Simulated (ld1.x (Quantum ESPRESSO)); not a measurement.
# Rh TM: all-electron and pseudo phase curves

rhodium, norm-conserving Troullier–Martins (Kleinman–Bylander form), made with ld1.x (Quantum ESPRESSO) 7.5 (PBEsol, scalar-relativistic). Core [Ar] 3d10, reference 4s2 4p6 4d8 5s0.75 5p0.25. Waves: 4s (bound): rc 1.25 bohr; 4p (bound): rc 1.75 bohr; 4d (bound): rc 1.55 bohr. Local part: the d channel. Core correction: none.

Occupied shells without a wave of their own: 5p, 5s. They enter only through the test configuration that unscreens the potential.

The phase is arctan(r·u′/u) with u = r·R(r), unwrapped; energies in Ry, scanned from -8 to 5 Ry. A pole is an energy at which the radial function vanishes at the test radius. The pseudo phase is shifted by a multiple of π to meet the all-electron one at the reference energy, and phase errors are pseudo minus all-electron; the curves can meet again beyond the range given. Levels narrower than the energy grid can be missing from the lists of poles.

Question: For each channel, where are the poles, and over which energies does the pseudopotential scatter like the atom?

Answer:

| channel | radius (bohr) | reference energy (Ry) | poles, all-electron | poles, pseudo | unbroken range about the reference energy with phases within 0.05 rad | phase error 1 Ry above the reference energy (rad) |
| --- | --- | --- | --- | --- | --- | --- |
| s | 1.89 | -6.09 | -5.80 | -5.80 | below 0.6 | -0.000 |
| p | 1.89 | -3.74 | -3.21 | -3.21 | below 1.6 | -0.001 |
| d | 1.89 | -0.47 | 0.90 | 0.90 | the whole range | +0.000 |

Phases in the p channel:

| E (Ry) | all-electron | pseudo |
| --- | --- | --- |
| -8.00 | 1.350 | 1.350 |
| -7.52 | 1.338 | 1.338 |
| -7.04 | 1.323 | 1.323 |
| -6.56 | 1.304 | 1.304 |
| -6.08 | 1.278 | 1.277 |
| -5.60 | 1.238 | 1.237 |
| -5.12 | 1.166 | 1.165 |
| -4.64 | 0.990 | 0.989 |
| -4.16 | 0.071 | 0.068 |
| -3.68 | -1.324 | -1.324 |
| -3.20 | -1.574 | -1.574 |
| -2.72 | -1.666 | -1.667 |
| -2.24 | -1.720 | -1.721 |
| -1.76 | -1.760 | -1.762 |
| -1.28 | -1.796 | -1.799 |
| -0.80 | -1.833 | -1.836 |
| -0.32 | -1.872 | -1.878 |
| 0.16 | -1.918 | -1.928 |
| 0.64 | -1.977 | -1.992 |
| 1.12 | -2.055 | -2.080 |
| 1.60 | -2.167 | -2.213 |
| 2.08 | -2.340 | -2.428 |
| 2.56 | -2.622 | -2.793 |
| 3.04 | -3.060 | -3.322 |
| 3.52 | -3.563 | -3.809 |
| 4.00 | -3.941 | -4.116 |
| 4.48 | -4.175 | -4.297 |
| 4.96 | -4.319 | -4.411 |

The calculation behind this took 4.2 s of wall time on one thread (processor not recorded).
